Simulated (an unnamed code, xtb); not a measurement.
One start, two levels: C2H8F2Si2 (intended: SMILES F[SiH2]CC[SiH2]F), all coordinates scaled by 0.85.

```xyz
14

F      1.0001     2.0463    -0.7421
Si    -0.2933     1.5649    -0.3547
C     -0.4650     0.0465    -0.8221
C      0.4741    -0.7319    -0.3659
Si     0.2870    -1.0887     1.1805
F     -1.0050    -1.6735     1.3885
H     -0.4191     1.6520     0.8851
H     -1.1747     2.2630    -0.9002
H     -0.4322     0.0393    -1.7653
H     -1.3153    -0.2691    -0.5603
H      0.4521    -1.5450    -0.8446
H      1.3234    -0.3416    -0.4984
H      0.3980    -0.0581     1.8778
H      1.1700    -1.9044     1.5219
```
Charge 0, spin multiplicity 1.

With GFN2-xTB (xtb 6.7.1) the first stationary point (minimum) lies 288.0 kcal/mol below the start; the intended bonds are there; point group C2.

What does PBE0/def2-TZVP, restricted in the unnamed code give from the same start?

The same connectivity: the first stationary point (minimum) lies 235.6 kcal/mol below the start; the intended bonds are there; point group C2.
Distances (Å): F1–Si2 1.606, Si2–C3 1.864, Si2–H7 1.484, Si2–H8 1.484, C3–C4 1.536, C3–H9 1.097, C3–H10 1.097, C4–Si5 1.864, C4–H11 1.097, C4–H12 1.097, Si5–F6 1.606, Si5–H13 1.484, Si5–H14 1.484; angles (°): F1–Si2–C3 108.7, F1–Si2–H7 107.0, F1–Si2–H8 107.8, C3–Si2–H7 112.9, C3–Si2–H8 110.3, H7–Si2–H8 110.0, Si2–C3–C4 116.4, Si2–C3–H9 106.3, Si2–C3–H10 107.4, C4–C3–H9 109.9, C4–C3–H10 110.8, H9–C3–H10 105.4, C3–C4–Si5 116.4, C3–C4–H11 109.9 (the first ones only).  Bonds are judged by distance (1.2 times the sum of covalent radii, 1.32 for bridging hydrogen, 1.5 where pieces are held stiffly; atoms across a flat four-ring of two O, N, S or halogen bridges, and doubly bridged s-block atoms, are not joined).
